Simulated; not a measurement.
Results of a calculation; reference values are marked as such.
Q: The mean radii <r> (bohr) of the occupied orbitals of an atom or ion are listed with their occupations. Code: a radial shooting solver on a logarithmic mesh with Libxc functionals. Model: scalar-relativistic Kohn-Sham, LDA (Slater exchange, Perdew-Wang correlation), spin-polarised, spherical densities, finite nucleus; Fermi nuclear charge, rms radius of each element as measured or else 0.836 A^(1/3) + 0.57 fm.

| orbital | occ. | <r> |
|---|---|---|
| 1s down | 1 | 0.01323 |
| 1s up | 1 | 0.01323 |
| 2s up | 1 | 0.05553 |
| 2s down | 1 | 0.05553 |
| 2p up | 3 | 0.05201 |
| 2p down | 3 | 0.05201 |
| 3s up | 1 | 0.1433 |
| 3s down | 1 | 0.1433 |
| 3p up | 3 | 0.1480 |
| 3p down | 3 | 0.1479 |
| 3d up | 5 | 0.1347 |
| 3d down | 5 | 0.1347 |
| 4s up | 1 | 0.3096 |
| 4s down | 1 | 0.3096 |
| 4p up | 3 | 0.3343 |
| 4p down | 3 | 0.3343 |
| 4d up | 5 | 0.3464 |
| 4d down | 5 | 0.3463 |
| 4f up | 7 | 0.3405 |
| 4f down | 7 | 0.3404 |
| 5s up | 1 | 0.6391 |
| 5s down | 1 | 0.6381 |
| 5p up | 3 | 0.7200 |
| 5p down | 3 | 0.7186 |
| 5d up | 5 | 0.8391 |
| 5d down | 5 | 0.8376 |
| 6s up | 1 | 1.375 |
| 6s down | 1 | 1.382 |
| 6p up | 3 | 1.654 |
| 6p down | 3 | 1.671 |
| 5f up | 4 | 1.220 |

Name the element and its charge. Open shells, if any, are filled with parallel spins first.

A: Z = 94, plutonium, charge +4: Pu4+ in [Rn] 5f4. The 1s radius gives Z: for a bare nucleus <r> = (2 gamma + 1)/(2Z) with gamma = sqrt(1 - (Z/c)^2), 0.01306 bohr for Z = 94, and screening makes it slightly larger (0.01323 here). The occupations add up to 90, and the charge is Z minus that.

Timing: the run behind this took 0.46 s on one thread of Arm Neoverse N1. The host was shared with other jobs.
